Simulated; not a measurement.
The rutherfordium anion Rf- inside a hard spherical wall (all orbitals vanish at R), configuration held at [Rn] 5f14 6d3 7s2 and not refilled when levels cross. Method: scalar-relativistic Kohn-Sham, PBE, spin-polarised, spherical densities, finite nucleus; open shells are filled with parallel spins first (spin-orbit coupling, left out, can overturn this in heavy ions); Fermi nuclear charge, rms radius 5.95 fm (estimated from 0.836 A^(1/3) + 0.57 fm); computed with a radial shooting solver on a logarithmic mesh with Libxc functionals. Eigenvalues in eV for spin up, with the zero of energy where the potential of the charges vanishes at infinity; a dash marks a level that is unbound or too diffuse for the functional's potential to be trusted. A positive occupied level is held by the wall or, in an anion where self-interaction has pushed it up, behind a barrier. The pressure on the wall is -dE/dV.

[
 {"R (bohr)": "20", "E (hartree)": "-38460.9062", "kinetic (hartree)": "48102.500", "e(6p)": "-28.830", "e(5f)": "-12.653", "e(7s)": "-1.991", "e(7p, empty)": "-", "e(6d)": "1.770", "e(7d, empty)": "-", "pressure (GPa)": "0.00395"},
 {"R (bohr)": "15", "E (hartree)": "-38460.9021", "kinetic (hartree)": "48102.488", "e(6p)": "-28.249", "e(5f)": "-12.066", "e(7s)": "-1.524", "e(7p, empty)": "2.130", "e(6d)": "2.256", "e(7d, empty)": "3.605", "pressure (GPa)": "0.0120"},
 {"R (bohr)": "12", "E (hartree)": "-38460.8968", "kinetic (hartree)": "48102.488", "e(6p)": "-27.756", "e(5f)": "-11.563", "e(7s)": "-1.172", "e(7p, empty)": "2.602", "e(6d)": "2.659", "e(7d, empty)": "5.077", "pressure (GPa)": "0.0452"},
 {"R (bohr)": "8", "E (hartree)": "-38460.8579", "kinetic (hartree)": "48102.622", "e(6p)": "-25.972", "e(5f)": "-9.735", "e(7s)": "0.042", "e(7p, empty)": "4.542", "e(6d)": "4.140", "e(7d, empty)": "10.332", "pressure (GPa)": "1.01"},
 {"R (bohr)": "5", "E (hartree)": "-38460.4753", "kinetic (hartree)": "48104.053", "e(6p)": "-19.818", "e(5f)": "-3.260", "e(7s)": "5.838", "e(7p, empty)": "14.105", "e(6d)": "9.998", "e(7d, empty)": "29.094", "pressure (GPa)": "36.2"},
 {"R (bohr)": "4", "E (hartree)": "-38459.7520", "kinetic (hartree)": "48106.669", "e(6p)": "-14.545", "e(5f)": "2.586", "e(7s)": "13.943", "e(7p, empty)": "27.216", "e(6d)": "16.341", "e(7d, empty)": "50.138", "pressure (GPa)": "185"},
 {"R (bohr)": "3.5", "E (hartree)": "-38458.8297", "kinetic (hartree)": "48110.168", "e(6p)": "-10.052", "e(5f)": "7.711", "e(7s)": "22.928", "e(7p, empty)": "41.098", "e(6d)": "22.426", "e(7d, empty)": "70.297", "pressure (GPa)": "501"},
 {"R (bohr)": "3", "E (hartree)": "-38456.7633", "kinetic (hartree)": "48118.275", "e(6p)": "-2.364", "e(5f)": "16.388", "e(7s)": "40.681", "e(7p, empty)": "66.888", "e(6d)": "33.322", "e(7d, empty)": "105.16", "pressure (GPa)": "1630"},
 {"R (bohr)": "2", "E (hartree)": "-38434.2874", "kinetic (hartree)": "48203.082", "e(6p)": "52.958", "e(5f)": "68.742", "e(7s)": "180.65", "e(7p, empty)": "244.46", "e(6d)": "110.92", "e(7d, empty)": "319.55", "pressure (GPa)": "35500"},
 {"R (bohr)": "1.5", "E (hartree)": "-38364.4974", "kinetic (hartree)": "48444.573", "e(6p)": "188.00", "e(5f)": "162.40", "e(7s)": "487.58", "e(7p, empty)": "601.22", "e(6d)": "286.40", "e(7d, empty)": "715.36", "pressure (GPa)": "292000"}
]

Time and hardware: 10 timed runs behind this took 0.3 to 0.58 s of wall time each (median 0.32 s), on one thread (processor not recorded).
